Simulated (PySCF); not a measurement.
PySCF was given this input:
```python
from pyscf import gto, scf, dft

mol = gto.M(
    atom='''
C     0.01269615    0.41171885   -0.01137087
C     1.19873388   -0.11100266   -0.02785296
F    -1.19104254   -0.12604551    0.03401395
H     1.48852769   -1.82969716    0.01079765
H     2.07094770    0.51529918   -0.06708620
''',
    basis='sto-3g',
    spin=1,
    verbose=4,
)

mf = dft.UKS(mol)
mf.xc = 'pbe0'
mf.kernel()
```

### Question
Estimate the dipole moment that PBE0/STO-3G run with PySCF returns for this input.

### Answer
0.07 D

### Question
Estimate the total energy that PBE0/STO-3G returns for this input.

### Answer
-174.4554 Eh

### Question
Predict the nuclear repulsion energy from PBE0/STO-3G.

### Answer
58.9616 Eh

### Question
Estimate the HOMO energy that PBE0/STO-3G returns for this input.

### Answer
-4.66 eV

### Question
What is the computed Mulliken (on the basis functions themselves) charges in atom order (PBE0/STO-3G)?

### Answer
C1 0.06, C2 -0.17, F3 -0.02, H4 0.03, H5 0.10

### Question
What number of basis functions does PBE0/STO-3G give?

### Answer
17

These values belong to the state on which the SCF converged, which isn't shown to be the lowest.
